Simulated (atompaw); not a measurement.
# Pseudopotential generation for V: PAW (atompaw), PBEsol, scalar-relativistic.

V, PAW, made with atompaw 4.2.0.5 (PBEsol, scalar-relativistic). Core [Ne], reference 3s2 3p6 3d2 4s0 4p0 (charge +3). Waves: 3s (bound): rc 1.15 bohr; 4s (bound, empty): rc 2.10 bohr; 3p (bound): rc 1.25 bohr; 4p (bound, empty): rc 2.10 bohr; 3d (bound): rc 1.80 bohr; 3d channel at -0.85 Ry: rc 2.10 bohr. Local part: ultrasoft scheme with l = 3 at 1 Ry, radius 1.80 bohr. Core correction: smooth core density matched at 1.75 bohr. Augmentation charge: besselshape compensation charge, radius 1.95 bohr; PAW radius 2.10 bohr; waves and projectors: modrrkj vanderbiltortho.

All-electron outer shells of the reference configuration (PBEsol, scalar-relativistic, ld1.x):

```csv
shell,level (eV),outermost node (bohr),outermost maximum (bohr)
2p,-537.67,–,0.21
3s,-103.56,0.38,0.82
3p,-77.16,0.35,0.84
3d,-36.91,–,0.85
4s,-27.47,1.13,2.29
4p,-21.56,1.22,2.59
```

Problem. Estimate the cutoffs (Ry, on a coarse ladder) from which the occupation-weighted sum of valence levels, in a spherical-Bessel basis at the reference potential, stays within 10 and 1 mRy of its value at 400 Ry.

Solution. 45 Ry and 80 Ry.

Problem. Does the potential have ghost states?

Solution. No extra level below or beside the all-electron valence levels (s, p, d, f tested).

Problem. Is the overlap operator S = 1 + Σ q|β⟩⟨β| positive definite (Bessel basis up to 400 Ry)?

Solution. Yes: its lowest eigenvalue is 0.66 (p channel).

Run time: the atompaw run behind this needed 0.93 s on one thread (processor not recorded).
